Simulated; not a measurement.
The numbers below are computed, except where a source is named.
The nickel ion Ni4+, configuration [Ne] 3p6 3d6 4s2 (not the ground configuration). Level of theory: scalar-relativistic Kohn-Sham, PBE, spin-unpolarised, spherical densities, finite nucleus; Fermi nuclear charge, rms radius 3.7757 fm (a radial shooting solver on a logarithmic mesh with Libxc functionals).

Unscreened Slater integrals over Kohn-Sham orbitals (hartree). Empty in this configuration: 3s.

\begin{tabular}{lr}
integral & value \\ \hline
F0(4s,4s) & 0.48934 \\
F0(4s,3d) & 0.61323 \\
G2(4s,3d) & 0.062564 \\
F0(4s,3p) & 0.61718 \\
G1(4s,3p) & 0.049862 \\
F0(4s,2p) & 0.67937 \\
G1(4s,2p) & 0.021560 \\
F0(4s,3s) & 0.61920 \\
G0(4s,3s) & 0.036675 \\
F0(3d,3d) & 1.1858 \\
F2(3d,3d) & 0.57305 \\
F4(3d,3d) & 0.36169 \\
F0(3d,3p) & 1.2021 \\
F2(3d,3p) & 0.58320 \\
G1(3d,3p) & 0.70842 \\
G3(3d,3p) & 0.43997 \\
F0(3d,2p) & 1.5986 \\
F2(3d,2p) & 0.34483 \\
G1(3d,2p) & 0.26859 \\
G3(3d,2p) & 0.15285 \\
F0(3d,3s) & 1.2181 \\
G2(3d,3s) & 0.54449 \\
F0(3p,3p) & 1.2296 \\
F2(3p,3p) & 0.61976 \\
F0(3p,2p) & 1.6611 \\
F2(3p,2p) & 0.34497 \\
G0(3p,2p) & 0.13503 \\
G2(3p,2p) & 0.14246 \\
F0(3p,3s) & 1.2451 \\
G1(3p,3s) & 0.82678 \\
F0(2p,2p) & 4.2463 \\
F2(2p,2p) & 2.0022 \\
F0(2p,3s) & 1.6744 \\
G1(2p,3s) & 0.14261 \\
F0(3s,3s) & 1.2622 \\
\end{tabular}

Derived for the open shells (J is the average intra-shell exchange parameter used in DFT+U). 3d: Racah B = F2/49 - 5 F4/441 = 0.007594 hartree, C = 35 F4/441 = 0.02871 hartree, C/B = 3.78, F4/F2 = 0.631, J = (F2 + F4)/14 = 0.06677 hartree.

The calculation behind this took 0.07 s on one thread of Arm Neoverse V2. The host was shared with other jobs.
